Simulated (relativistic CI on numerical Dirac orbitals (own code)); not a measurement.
## Electric-dipole lines of Mc LX

Calculated at this level of theory: Dirac-Coulomb-Breit CI, separate exchange-only KLI orbitals for each configuration, model QED, unscaled Slater integrals (own radial code, finite nucleus).

Configuration list (outside the closed core [Ar] 3d10): 4s2 4p6 4d10 4f10, 4s2 4p6 4d9 4f11, 4s2 4p6 4d8 4f12, 4s2 4p6 4d10 4f9 5s, 4s2 4p5 4d10 4f11, 4s2 4p6 4d10 4f8 5s2, 4s2 4p4 4d10 4f12, 4s 4p6 4d10 4f11, 4s2 4p5 4d9 4f12, 4p6 4d10 4f12, 4s 4p6 4d9 4f12. Levels of other configurations are missing.

| λ vac (nm) | Lower | Upper | A (s⁻¹) | gf | Branching (%) |
| --- | --- | --- | --- | --- | --- |
| 2.1866 | 4s2 4p6 4d10 4f10 5I_8 [1] | 4s2 4p6 4d9 4f11 5H°_7 [147] | 9.41e+12 | 1.01e+01 | 95.6 |
| 2.1994 | 4s2 4p6 4d10 4f10 3H_6 [4] | 4s2 4p6 4d9 4f11 3G°_5 [163] | 8.64e+11 | 6.89e-01 | 59.7 |
| 2.2006 | 4s2 4p6 4d10 4f10 1D_2 [7] | 4s2 4p6 4d9 4f11 3P°_1 [191] | 4.09e+12 | 8.92e-01 | 54.6 |
| 2.2046 | 4s2 4p6 4d10 4f10 3G_5 [2] | 4s2 4p6 4d9 4f11 3F°_4 [150] | 3.19e+12 | 2.09e+00 | 42.1 |
| 2.2053 | 4s2 4p6 4d10 4f10 3F_4 [5] | 4s2 4p6 4d9 4f11 3F°_3 [165] | 2.38e+12 | 1.22e+00 | 38.5 |
| 2.2061 | 4s2 4p6 4d10 4f10 3H_6 [4] | 4s2 4p6 4d9 4f11 3G°_5 [162] | 7.17e+12 | 5.75e+00 | 90.5 |
| 2.2088 | 4s2 4p6 4d10 4f10 3F_4 [6] | 4s2 4p6 4d9 4f11 3F°_3 [165] | 2.52e+12 | 1.29e+00 | 40.7 |
| 2.2226 | 4s2 4p6 4d10 4f10 3D_2 [3] | 4s2 4p6 4d9 4f11 1D°_2 [148] | 1.98e+12 | 7.34e-01 | 33.5 |
| 2.2287 | 4s2 4p6 4d10 4f10 3F_4 [5] | 4s2 4p6 4d9 4f11 3D°_3 [154] | 4.05e+12 | 2.11e+00 | 63.2 |
| 2.2323 | 4s2 4p6 4d10 4f10 3F_4 [6] | 4s2 4p6 4d9 4f11 3D°_3 [154] | 2.18e+12 | 1.14e+00 | 33.9 |
| 2.2389 | 4s2 4p6 4d10 4f10 1D_2 [7] | 4s2 4p6 4d9 4f11 3F°_3 [165] | 8.72e+11 | 4.59e-01 | 14.1 |
| 2.2392 | 4s2 4p6 4d10 4f10 3F_4 [5] | 4s2 4p6 4d9 4f11 3F°_4 [150] | 1.23e+12 | 8.34e-01 | 16.3 |
| 2.2404 | 4s2 4p6 4d10 4f10 3G_5 [2] | 4s2 4p6 4d9 4f11 3F°_4 [141] | 4.16e+12 | 2.82e+00 | 68.3 |
| 2.2428 | 4s2 4p6 4d10 4f10 3F_4 [6] | 4s2 4p6 4d9 4f11 3F°_4 [150] | 3.13e+12 | 2.13e+00 | 41.3 |
| 2.2429 | 4s2 4p6 4d10 4f10 3G_5 [2] | 4s2 4p6 4d9 4f11 3G°_5 [140] | 1.75e+12 | 1.46e+00 | 50.8 |
| 2.2474 | 4s2 4p6 4d10 4f10 3H_6 [4] | 4s2 4p6 4d9 4f11 5H°_7 [147] | 3.67e+11 | 4.17e-01 | 3.7 |
| 2.2496 | 4s2 4p6 4d10 4f10 3G_5 [2] | 4s2 4p6 4d9 4f11 3G°_5 [138] | 2.29e+12 | 1.91e+00 | 83.2 |
| 2.2556 | 4s2 4p6 4d10 4f10 3P_0 [8] | 4s2 4p6 4d9 4f11 3P°_1 [191] | 3.12e+12 | 7.15e-01 | 41.7 |
| 2.2582 | 4s2 4p6 4d10 4f10 3D_2 [3] | 4s2 4p6 4d9 4f11 3P°_1 [136] | 5.56e+12 | 1.28e+00 | 97.9 |
| 2.2654 | 4s2 4p6 4d10 4f10 3H_6 [4] | 4s2 4p6 4d9 4f11 3H°_6 [142] | 4.74e+12 | 4.74e+00 | 93.7 |
| 2.2691 | 4s2 4p6 4d10 4f10 3D_2 [3] | 4s2 4p6 4d9 4f11 1D°_2 [135] | 2.21e+12 | 8.52e-01 | 82.8 |
| 2.2786 | 4s2 4p6 4d10 4f10 3F_4 [5] | 4s2 4p6 4d9 4f11 3G°_5 [140] | 1.62e+12 | 1.39e+00 | 46.9 |
| 2.2798 | 4s2 4p6 4d10 4f10 3F_4 [6] | 4s2 4p6 4d9 4f11 3F°_4 [141] | 1.83e+12 | 1.28e+00 | 30.0 |
| 2.2820 | 4s2 4p6 4d10 4f10 5I_8 [1] | 4s2 4p6 4d9 4f11 5I°_8 [123] | 4.84e+12 | 6.43e+00 | 98.8 |
| 2.2880 | 4s2 4p6 4d10 4f10 1D_2 [7] | 4s2 4p6 4d9 4f11 1D°_2 [148] | 3.88e+12 | 1.52e+00 | 65.6 |
| 2.3001 | 4s2 4p6 4d10 4f10 1D_2 [7] | 4s2 4p6 4d9 4f11 3D°_3 [145] | 1.68e+12 | 9.30e-01 | 78.7 |
| 2.3015 | 4s2 4p6 4d10 4f10 5F_5 [11] | 4s2 4p6 4d9 4f11 3H°_5 [199] | 1.08e+12 | 9.47e-01 | 53.8 |
| 2.3049 | 4s2 4p6 4d10 4f10 3F_4 [5] | 4s2 4p6 4d9 4f11 3F°_4 [134] | 2.04e+12 | 1.46e+00 | 82.4 |
| 2.3056 | 4s2 4p6 4d10 4f10 5I_7 [9] | 4s2 4p6 4d9 4f11 5I°_7 [170] | 6.63e+11 | 7.92e-01 | 54.1 |
| 2.3061 | 4s2 4p6 4d10 4f10 5F_5 [11] | 4s2 4p6 4d9 4f11 3H°_5 [194] | 1.27e+12 | 1.12e+00 | 59.3 |
| 2.3110 | 4s2 4p6 4d10 4f10 5I_7 [9] | 4s2 4p6 4d9 4f11 3I°_7 [167] | 1.36e+12 | 1.63e+00 | 71.7 |
| 2.3136 | 4s2 4p6 4d10 4f10 3L_9 [14] | 4s2 4p6 4d9 4f11 3L°_9 [193] | 4.56e+11 | 6.96e-01 | 58.4 |
| 2.3137 | 4s2 4p6 4d10 4f10 3D_2 [3] | 4s2 4p6 4d9 4f11 3D°_3 [124] | 2.92e+12 | 1.64e+00 | 88.5 |
| 2.3300 | 4s2 4p6 4d10 4f10 3H_6 [13] | 4s2 4p6 4d9 4f11 5G°_6 [178] | 1.31e+12 | 1.39e+00 | 63.6 |
| 2.3309 | 4s2 4p6 4d10 4f10 5I_8 [10] | 4s2 4p6 4d9 4f11 3K°_8 [166] | 1.44e+12 | 1.99e+00 | 73.5 |
| 2.3330 | 4s2 4p6 4d10 4f10 3G_5 [2] | 4s2 4p6 4d9 4f11 3G°_5 [120] | 4.50e+11 | 4.04e-01 | 28.9 |
| 2.3390 | 4s2 4p6 4d10 4f10 3L_9 [14] | 4s2 4p6 4d9 4f11 3L°_9 [176] | 1.26e+12 | 1.97e+00 | 72.8 |
| 2.3454 | 4s2 4p6 4d10 4f10 5I_8 [10] | 4s2 4p6 4d9 4f11 5I°_8 [160] | 3.76e+11 | 5.27e-01 | 57.7 |
| 2.3648 | 4s2 4p6 4d10 4f10 3G_5 [2] | 4s2 4p6 4d9 4f11 3H°_6 [115] | 1.09e+12 | 1.19e+00 | 89.7 |
| 2.3744 | 4s2 4p6 4d10 4f10 5I_8 [1] | 4s2 4p6 4d9 4f11 5K°_9 [109] | 5.65e+11 | 9.08e-01 | 89.9 |
| 2.3757 | 4s2 4p6 4d10 4f10 3F_4 [6] | 4s2 4p6 4d9 4f11 3G°_5 [120] | 8.72e+11 | 8.12e-01 | 56.0 |
| 2.3794 | 4s2 4p6 4d10 4f10 3G_4 [12] | 4s2 4p6 4d9 4f11 3H°_5 [153] | 8.26e+11 | 7.72e-01 | 75.8 |
| 2.3795 | 4s2 4p6 4d10 4f10 3H_6 [4] | 4s2 4p6 4d9 4f11 3I°_7 [116] | 7.66e+11 | 9.75e-01 | 91.4 |
| 2.3833 | 4s2 4p6 4d10 4f10 3F_4 [5] | 4s2 4p6 4d9 4f11 3G°_5 [118] | 6.98e+11 | 6.53e-01 | 79.1 |
| 2.3953 | 4s2 4p6 4d10 4f10 3G_5 [2] | 4s2 4p6 4d9 4f11 3H°_6 [111] | 4.15e+11 | 4.64e-01 | 84.3 |

Terms are leading LS components. Brackets give the number of a level in order of energy, since labels repeat. The list gives strong lines, with weight on those to low levels, without lines whose two gauges differ by over a factor of 2.5, among the lowest 200 of 2989 levels, so that lines to higher ones, which can be the strongest, are missing. Levels whose partners in the same complex of configurations lie outside the list can be far off, and so can their lines. Rates are taken at the computed energies, electric ones in the length gauge.

At this charge energies of transitions that change n are usually good to better than 1 %, and those within a shell (Δn = 0) to a few per cent.

LS names give the leading component of a level, which can be under half, so a name can repeat, a term be missing and a line seem to break the LS rules.

Time and hardware: the calculation behind this needed 2 s (wall time) on one thread (processor not recorded).
